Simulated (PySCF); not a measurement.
Peak assignment

Atoms are numbered as in `[CH3:1][c:2]1[cH:3][cH:4][c:5]2[n:6][n:7]([CH3:8])[n:9][c:10]2[cH:11]1` (H(Xn): hydrogen on atom n).

[PySCF 2.14: shieldings: GIAO PBE0/pcSseg-1; structure optimised with GFN2-xTB; averaged over atoms made equivalent by symmetry, fast rotation or ring inversion; no relativistic terms; no solvent model; one computed conformer]

Scale: ¹³C, ¹H against TMS (reference shieldings calculated alike).

Task: Assign these signals to the numbered atoms. ¹³C{¹H} NMR (computed): δ 150.3 (C), 148.7 (C), 140.6 (C), 132.7 (CH), 123.7 (CH), 122.5 (CH), 43.2 (CH3), 25.1 (CH3).

Result: 
150.3 → C10, ring-fusion aromatic carbon
148.7 → C5, ring-fusion aromatic carbon
140.6 → C2, substituted aromatic carbon
132.7 → C3, aromatic CH: the aromatic region
123.7 → C4, aromatic CH
122.5 → C11, aromatic CH
43.2 → C8, methyl carbon bonded to N: the inductive effect lowers its shielding
25.1 → C1, methyl carbon on an aromatic ring: a saturated carbon with 1 carbon neighbour and no heteroatom attached

C10 and C5; C4 and C11 lie closer than the usual error of such a calculation, so a measured spectrum could show them in the other order.

Task: Assign these signals to the numbered atoms. ¹H NMR (500 MHz, computed): δ 8.16 (d, 1H), 7.99 (s, 1H), 7.59 (d, 1H), 4.54 (s, 3H), 2.68 (s, 3H).

Result: 
8.16 → H(C4), hydrogen on an aromatic CH: it sits in the deshielding region of the aromatic ring current
7.99 → H(C11), hydrogen on an aromatic CH
7.59 → H(C3), hydrogen on an aromatic CH
4.54 → H(C8), hydrogen on a methyl carbon bonded to N: its carbon carries N, which withdraws density
2.68 → H(C1), hydrogen on a methyl carbon on an aromatic ring: benzylic-type position, deshielded by the ring

Shifts are as computed. Against solution values, carbons near 30 ppm lie about +3 ppm off and those near 130 ppm about +5 ppm. Of 1211 compounds with measured shifts, 218 miss one by over three times the rms of a fit or turn the order of signals round; such compounds aren't used in these exercises. No couplings were computed; multiplicities are counted from neighbouring protons, with m where these are inequivalent, close in shift, in a saturated or five-membered ring or joined by F or P, and br s for small geminal =CH2 splittings.

Cost: the PBE0/pcSseg-1 NMR shielding run behind this (20 atoms in its input) needed 60 s of wall time on one thread of Intel Xeon Platinum 8488C, with a peak memory of 1 GiB. The host was shared with other jobs.
